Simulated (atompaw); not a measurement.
**Building the PAW (atompaw) potential for protactinium (PBE, scalar-relativistic).**

protactinium (Pa), PAW, made with atompaw 4.2.0.5 (PBE, scalar-relativistic). Core [Xe] 4f14 5d10, reference 5f2 6s2 6p6 6d2 7s1 7p0. Waves: 6s (bound): rc 2.15 bohr; 7s (bound): rc 2.20 bohr; 6p (bound): rc 2.10 bohr; 7p (bound, empty): rc 3.00 bohr; 6d (bound): rc 3.00 bohr; 6d channel at 1.35 Ry: rc 3.00 bohr; 5f (bound): rc 3.00 bohr; 5f channel at 5.15 Ry: rc 3.00 bohr. Local part: bessel scheme, radius 2.10 bohr. Core correction: smooth core density matched at 1.95 bohr. Augmentation charge: besselshape compensation charge, radius 2.50 bohr; PAW radius 3.00 bohr; waves and projectors: modrrkj vanderbiltortho.

All-electron outer shells of the reference configuration (PBE, scalar-relativistic, ld1.x):

| shell | level (eV) | outermost node (bohr) | outermost maximum (bohr) |
| --- | --- | --- | --- |
| 5p | -196.14 | 0.41 | 0.71 |
| 5d | -92.31 | 0.43 | 0.82 |
| 6s | -44.83 | 0.80 | 1.39 |
| 6p | -21.64 | 0.91 | 1.65 |
| 7s | -3.84 | 1.80 | 3.58 |
| 6d | -1.92 | 1.10 | 2.49 |
| 5f | -1.58 | 0.45 | 1.11 |
| 7p | -1.04 | 2.28 | 5.22 |

(1) Estimate the cutoffs (Ry, on a coarse ladder) from which the occupation-weighted sum of valence levels, in a spherical-Bessel basis at the reference potential, stays within 10 and 1 mRy of its value at 400 Ry.

(2) Does the potential have ghost states?

(3) Is the overlap operator S = 1 + Σ q|β⟩⟨β| positive definite (Bessel basis up to 400 Ry)?

(4) Which valence shell sets the plane-wave cutoff?

Answers

(1) 12 Ry and 21 Ry.

(2) No extra level below or beside the all-electron valence levels (s, p, d, f tested).

(3) Yes: its lowest eigenvalue is 0.16 (s channel).

(4) 5f: its level needs 15 Ry to come within 1 mRy, against 12 Ry for 6p.

Run time: the atompaw run behind this took 11 s of wall time on one thread (processor not recorded).
